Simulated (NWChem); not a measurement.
```tsv
	SMILES	formula	geometry optimised at
A	[F][Ca][SH]	CaHSF	PBE0/def2-SVP
B	C#C/C=C/C#C	C6H4	PBE-D3(BJ)/def2-SVP
C	O[Si@]1(Cl)C=CO1	C2H3ClO2Si	B3LYP/6-31G* (spherical d)
D	N[Si@@](O)(F)[SiH3]	Si2NH6OF	PBE-D3(BJ)/def2-SVP
```

Rank by dipole moment, lowest first, as NWChem gives it at TPSS/cc-pVTZ. Flexible species stand in one conformer each, which need not be the lowest.

B (0.00 D), D (0.82 D), C (2.73 D), A (4.12 D)
